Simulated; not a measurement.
Reactions of C₂H₆S₂Si (`C[SiH2]C(=S)S`).

Gas-phase electronic energies from the program, PBE0-D4/def2-TZVP geometries. CBS: MP2 limit from def2 TZ/QZ plus the TZ coupled-cluster correction, frozen cores. This one scheme is used for every species. Functionals use def2-TZVPP. Each species was taken in one conformer, which may not be the lowest.

| reaction | CCSD(T)/CBS(def2) (kJ/mol) |
| --- | --- |
| `C[SiH2]C(=S)S` + `[AlH2][SiH2]Cl` → `C[SiH2][SiH]([AlH2])Cl` + `S=CS` | 3 |
| `C[SiH2]C(=S)S` → `S=CS` + `C[SiH]` | 245 |
| `C[SiH2]C(=S)S` + CH₄ → `C[SiH2]C(C)=S` + H₂S | 27 |
| `C[SiH2]C(=S)S` + `PS` → `C[SiH2]SP` + `S=CS` | -54 |
| `C[SiH2]C(=S)S` + `CCO` → `CCOC(=S)S` + `C[SiH3]` | 36 |
| `C[SiH2]C(=S)S` → `CC1(S)[SiH2]S1` | ? |
| `C[SiH2]C(=S)S` + `CCO` → `CCO[SiH2]C` + `S=CS` | ? |
| `C[SiH2]C(=S)S` → `C1[SiH2]SCS1` | -91 |
| `C[SiH2]C(=S)S` + H₂O → `OC(=S)S` + `C[SiH3]` | ? |
| `C[SiH2]C(=S)S` + `N[SiH](O)O` → `C[SiH2]N[SiH](O)O` + `S=CS` | -49 |

(1) Fill in the missing values. (Estimate.)

Largest T1 diagnostic: 0.018, for `S=CS`.

Answers

(1) The program gave: `C[SiH2]C(=S)S` → `CC1(S)[SiH2]S1`: -5.2 kJ/mol; `C[SiH2]C(=S)S` + `CCO` → `CCO[SiH2]C` + `S=CS`: -84.0 kJ/mol; `C[SiH2]C(=S)S` + H₂O → `OC(=S)S` + `C[SiH3]`: +37.4 kJ/mol.

Wall times of runs on species here (3 to 15 atoms): PBE0-D4/def2-TZVPP single point (20 runs), 0.2 to 13 s each on 2 to 4 threads, plus one NVIDIA H100 GPU for 3 of the runs; PBE0-D4/def2-TZVP vibrational analysis (13 runs), 0.8 s to 3.2 min each on 2 to 4 threads. They ran on various AMD EPYC and Arm Neoverse processors (where recorded). Some hosts and some GPUs were shared, and the program was a development build.
